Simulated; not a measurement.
The numbers below are computed, except where a source is named.
K, configuration [Ne] 3s2 3p5.5 4s1 5s0.5 (fractional occupations, a model configuration). Level of theory: scalar-relativistic Kohn-Sham, LDA (Slater exchange, VWN5 correlation), spin-polarised, spherical densities, point nucleus; open shells are filled with parallel spins first (a radial shooting solver on a logarithmic mesh with Libxc functionals).

Local quantities along the radius. ELF = 1/(1 + alpha^2) is the electron localisation function; alpha = (tau - tau_W)/tau_unif compares the Pauli kinetic energy density with that of the uniform gas (summed over spins); 4 pi r^2 rho is in e/bohr; -r V(r) is the screened charge that the Kohn-Sham potential of spin up presents (atomic units); r v_xc is r times the local exchange-correlation potential of spin up (hartree bohr). tau is taken from the large components.

r (bohr)	ELF	alpha	4 pi r^2 rho	-r V(r)	r v_xc
0.005649	1.000	0.01396	1.533	18.66	-0.08790
0.006577	1.000	0.01457	2.000	18.61	-0.1011
0.007595	1.000	0.01530	2.560	18.55	-0.1151
0.008842	1.000	0.01627	3.299	18.47	-0.1318
0.01029	1.000	0.01749	4.220	18.39	-0.1505
0.01198	1.000	0.01906	5.349	18.29	-0.1714
0.01395	1.000	0.02109	6.709	18.17	-0.1945
0.01624	0.999	0.02374	8.314	18.03	-0.2198
0.01891	0.999	0.02728	10.16	17.88	-0.2473
0.02201	0.999	0.03208	12.21	17.69	-0.2767
0.02562	0.999	0.03876	14.41	17.49	-0.3078
0.02983	0.998	0.04832	16.63	17.25	-0.3398
0.03473	0.996	0.06245	18.72	16.99	-0.3721
0.04043	0.993	0.08404	20.48	16.69	-0.4037
0.04669	0.987	0.1161	21.66	16.37	-0.4319
0.05436	0.972	0.1711	22.19	16.00	-0.4586
0.06328	0.935	0.2646	21.90	15.59	-0.4810
0.07367	0.846	0.4259	20.82	15.13	-0.4985
0.08576	0.673	0.6968	19.20	14.64	-0.5116
0.09984	0.452	1.100	17.48	14.10	-0.5229
0.1162	0.297	1.539	16.19	13.51	-0.5377
0.1353	0.250	1.731	15.86	12.89	-0.5632
0.1575	0.306	1.506	16.72	12.22	-0.6043
0.1834	0.458	1.087	18.60	11.53	-0.6598
0.2135	0.644	0.7440	20.84	10.80	-0.7220
0.2485	0.775	0.5394	22.49	10.05	-0.7804
0.2893	0.839	0.4383	22.62	9.287	-0.8244
0.3341	0.856	0.4109	20.89	8.574	-0.8450
0.389	0.825	0.4607	17.32	7.837	-0.8391
0.4528	0.687	0.6747	12.88	7.120	-0.8050
0.5272	0.366	1.316	8.812	6.418	-0.7537
0.6137	0.135	2.529	6.164	5.737	-0.7135
0.7145	0.122	2.681	5.262	5.096	-0.7222
0.8318	0.332	1.420	5.630	4.498	-0.7841
0.9683	0.694	0.6643	6.334	3.925	-0.8622
1.127	0.846	0.4265	6.531	3.378	-0.9210
1.312	0.871	0.3847	5.879	2.875	-0.9423
1.528	0.838	0.4404	4.573	2.435	-0.9219
1.779	0.725	0.6161	3.087	2.063	-0.8654
2.07	0.475	1.052	1.842	1.756	-0.7874
2.391	0.221	1.875	1.060	1.520	-0.7148
2.784	0.138	2.500	0.6212	1.331	-0.6636
3.241	0.264	1.668	0.4305	1.197	-0.6457
3.773	0.665	0.7100	0.3385	1.095	-0.6424
4.392	0.865	0.3948	0.2597	0.9971	-0.6285
5.113	0.657	0.7228	0.1764	0.8892	-0.5898
5.952	0.129	2.594	0.1062	0.7741	-0.5328
6.929	0.021	6.863	0.06619	0.6763	-0.4866
8.067	0.027	6.043	0.05528	0.6285	-0.4870
9.391	0.211	1.935	0.05884	0.6226	-0.5258
10.93	0.833	0.4481	0.06025	0.6193	-0.5609
12.73	0.989	0.1064	0.05047	0.5919	-0.5620
14.7	0.999	0.03025	0.03329	0.5343	-0.5211
17.11	1.000	0.008990	0.01588	0.4423	-0.4380
19.92	1.000	0.002937	0.005405	0.3319	-0.3308
23.19	1.000	0.001011	0.001284	0.2229	-0.2227
27	1.000	0.0003459	0.0002093	0.1324	-0.1324

On this mesh the ELF has minima near r = 0.14, 0.71, 2.8, 6.9 bohr, which separate the shells, and maxima near 0.33 (0.86), 1.3 (0.87), 4.4 (0.87).

Timing: the run behind this needed 0.21 s of wall time on one thread (processor not recorded).
